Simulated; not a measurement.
`CC[Se][SiH3]`. The species carries charge 0 and has multiplicity 1.

| atom | x (Å) | y (Å) | z (Å) |
| --- | --- | --- | --- |
| C1 | -1.782 | 1.074 | 0.616 |
| C2 | -0.530 | 0.565 | -0.064 |
| Se3 | 0.168 | -1.000 | 0.910 |
| Si4 | 1.940 | -1.389 | -0.446 |
| H5 | -2.561 | 0.309 | 0.636 |
| H6 | -2.175 | 1.942 | 0.080 |
| H7 | -1.579 | 1.377 | 1.646 |
| H8 | 0.252 | 1.324 | -0.076 |
| H9 | -0.734 | 0.254 | -1.089 |
| H10 | 2.645 | -2.572 | 0.105 |
| H11 | 1.497 | -1.666 | -1.839 |
| H12 | 2.859 | -0.220 | -0.478 |

List the harmonic frequencies (cm⁻¹, unscaled) at PBE0-D4/def2-TZVP. (An estimate is asked.)

Computed: 41, 104, 107, 248, 279, 408, 575, 590, 601, 765, 900, 922, 956, 993, 1012, 1079, 1262, 1264, 1405, 1476, 1483, 1492, 2212, 2215, 2244, 3050, 3082, 3122, 3123, 3149.

Is this a minimum?

Yes, all 30 modes are real.

Give the ideal-gas thermochemistry at 298.15 K and 1 bar (rigid rotor, harmonic oscillator; point group Cs, symmetry number 1).

Zero-point energy 240.2 kJ/mol; H(298) − E = 261.7 kJ/mol; entropy 361.1 J/(mol·K), of which translation 170.4, rotation 113.1, vibration 77.6; G(298) − E = 154.1 kJ/mol. Modes under 100 cm⁻¹ are hindered rotations or soft bends, so the harmonic entropy is rough.

Wall-clock times of runs on this molecule (12 atoms): PBE0-D4/def2-TZVP relaxation, 26 s; PBE0-D4/def2-TZVP vibrational analysis, 3.2 min. They ran on 4 threads of Arm Neoverse V1. The hosts were shared with other jobs. The program was a development build.
